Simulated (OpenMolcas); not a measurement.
Pa4+ among 2 point charges of -0.5 e arranged as a linear pair (D∞h).

```
Program             : OpenMolcas 26.06
Method              : CASSCF
Basis               : ANO-RCC-VDZP [8s7p5d3f1g]
Scalar Hamiltonian  : DKH2, point nucleus
Active space        : 1 electron in 7 orbitals (5f)
State averaging     : 2S+1 = 2 odd, 7 roots
Spin-orbit coupling : RASSI with atomic mean-field integrals over the reference wave functions
```

All point charges move together. At R = 3.04 Å the width of the lowest J multiplet is 883 cm-1, and at R = 3.36 Å it is 652 cm-1.

Task: A third run gives 1132 cm-1. What distance was it run at?

Result: With a power law R^-n the two known points give n = -ln(652 / 883) / ln(3.36 / 3.04) = 3.03. Then R = 3.04 × (883 / 1132)^(1/3.03) = 2.801 Å. The run was at 2.8 Å, so the estimate is off by +0.001 Å.

Point charges carry no covalency, so the field is a model and not that of real ligands. No measured value stands beside these numbers.

Timing: 3 timed runs behind this took 2.3 to 4 s of wall time each, on one thread of AMD EPYC 7R43 (Zen 3) or Arm Neoverse V1 (where recorded). Launch command: `OMP_NUM_THREADS=1 MOLCAS_MEM=2252 MOLCAS_PROJECT=a pymolcas a.inp > a.log`. Some hosts were shared with other jobs.
